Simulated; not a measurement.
Dispersion coefficients C6 (hartree bohr^6) between ground-configuration atoms and ions, from the Casimir-Polder integral (3/pi) of alpha_A(iw) alpha_B(iw). Calculated with a radial shooting solver on a logarithmic mesh with Libxc functionals: scalar-relativistic Kohn-Sham, LDA (Slater exchange, Perdew-Wang correlation), spin-polarised, spherical densities, finite nucleus; open shells are filled with parallel spins first (spin-orbit coupling, left out, can overturn this in heavy ions); Fermi nuclear charge, rms radius of each element as measured or else 0.836 A^(1/3) + 0.57 fm. Response by self-consistent Sternheimer equations with the Hartree and adiabatic LDA kernel, the relativistic mass of each level held fixed and spin-orbit coupling left out. For heavy and open-shell atoms this level of theory can miss by tens of per cent.

C6,Mn2+,Au+,Ta+,No2+,Ni
Mn2+,12.44,,,,
Au+,36.11,106.7,,,
Ta+,57.51,177.0,333.2,,
No2+,27.69,79.66,124.3,61.91,
Ni,54.20,169.7,335.6,116.1,343.8

Static polarisabilities (bohr^3): Mn2+ ([Ar] 3d5) 4.192, Au+ ([Xe] 4f14 5d10) 14.24, Ta+ ([Xe] 4f14 5d3 6s1) 39.06, No2+ ([Rn] 5f14) 8.690, Ni ([Ar] 3d8 4s2) 43.91. The combination rule 2 Ca Cb / ((alpha_b/alpha_a) Ca + (alpha_a/alpha_b) Cb) gives 52.44 for Mn2+-Ni, against 54.20 from the integral.

Time and hardware: 5 timed runs behind this needed 0.72 to 3 s of wall time each (median 1.6 s), on one thread (processor not recorded).
